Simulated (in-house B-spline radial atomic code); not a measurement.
Configurations of Cm V (Cm4+), with energies counted from [Rn] 5f6. Level of theory: Dirac-Hartree-Fock, average of configuration, Fermi nucleus of rms radius 5.81532 fm; calculated with a B-spline radial code for spherical atoms. Energies include first-order Breit, QED and recoil terms.

Occupations are held fixed; configurations that lie above the ionisation limit could autoionise.

```csv
configuration,E - E(ref) (eV),highest orbital,its <r> (bohr)
[Rn] 5f5 9s1,38.286,9s1/2,7.899
[Rn] 5f5 9p1,40.003,9p3/2,9.074
[Rn] 5f5 6g1,41.764,6g7/2,8.588
[Rn] 5f5 7g1,44.294,7g7/2,12.42
[Xe] 4f14 5d10 5f6 6s2 6p5 8d1,56.9,8d5/2,7.474
[Xe] 4f14 5d10 5f6 6s2 6p5 10s1,60.773,10s1/2,11.32
[Xe] 4f14 5d10 5f6 6s2 6p5 10g1,66.391,10g7/2,27.57
[Xe] 4f14 5d9 5f6 6s2 6p6 6g1,164.77,6g7/2,8.584
```

Problem. Order these further configurations by energy, lowest first.
A. [Xe] 4f14 5d10 5f6 6s2 6p5 6d1
B. [Xe] 4f14 5d9 5f6 6s2 6p6 8s1
C. [Xe] 4f14 5d9 5f6 6s2 6p6 10g1
D. [Xe] 4f14 5d9 5f6 6s2 6p6 10p1
E. [Rn] 5f5 8d1

Solution. A (30.635 eV), E (38.319 eV), B (153.93 eV), D (166.25 eV), C (170.89 eV).

Problem. How far above the reference does [Rn] 5f5 8s1 lie?

Solution. 30.975 eV; its least bound orbital is 8s1/2 with <r> = 5.111 bohr.

Problem. How far above the reference does [Rn] 5f5 8g1 lie?

Solution. 45.942 eV; its least bound orbital is 8g7/2 with <r> = 16.86 bohr.

Problem. How far above the reference does [Rn] 5f5 10p1 lie?

Solution. 43.256 eV; its least bound orbital is 10p3/2 with <r> = 12.71 bohr.

Cost: 18 timed runs behind this took 1.6 to 4.7 s of wall time each (median 2 s), on one thread (processor not recorded).
